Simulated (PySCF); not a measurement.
# Adding and removing an electron: BAt

RHF-MP2; B def2-SVPD, At def2-SVPD with ECP60; scalar-relativistic core potentials (PySCF 2.14). Neutral (RHF): singlet (closed shell), Re = 2.229 Å, ωe = 544 cm⁻¹, De = 3.18 eV.

BAt⁺ (UHF): doublet (σ ↑), Re = 2.047 Å, ωe = 794 cm⁻¹. The energies at the minima are -286.10109 hartree for BAt and -285.78416 for BAt⁺.

(1) Work out the adiabatic ionisation energy, without and with harmonic zero-point energies (1 hartree = 27.2114 eV, 1 eV = 8065.5 cm⁻¹), and the change of the bond length.

BAt⁻ (UHF): doublet (π ↑), Re = 2.554 Å, ωe = 269 cm⁻¹. The energies at the minima are -286.10109 hartree for BAt and -286.12035 for BAt⁻.

(2) Work out the adiabatic electron affinity, without and with harmonic zero-point energies (1 hartree = 27.2114 eV, 1 eV = 8065.5 cm⁻¹), and the change of the bond length.

Correlated steps freeze 5 core orbitals. Correlated levels converge slowly with the basis: in double zeta they bind strong bonds too weakly, by up to about 1 eV, and carry superposition errors of some tenths. Spin–orbit coupling is left out, which matters for elements this heavy, above all for dissociation energies. Where the molecule has an RHF reference, its open-shell atoms are computed with UHF. States were picked by a PBE0 search and need not be the measured ground states.

Neutral and ion stand on different kinds of reference determinant, which adds to the error of the difference.

Results:

(1) At MP2: 0.31693 hartree = 8.624 eV between the minima; the zero-point term (794.0 − 544.0)/2 cm⁻¹ = +0.015 eV makes it 8.640 eV. Re changes by -18.2 pm against the neutral. The electron leaves a σ orbital, and the shorter bond of the ion fits an antibonding orbital, or a change in how ionic the bond is.

(2) At MP2: 0.01926 hartree = 0.524 eV between the minima; the zero-point term (544.0 − 269.0)/2 cm⁻¹ = +0.017 eV makes it 0.541 eV. Re changes by +32.5 pm against the neutral. The electron enters a π orbital, and the ion is left as a loose complex of an ion and an atom.
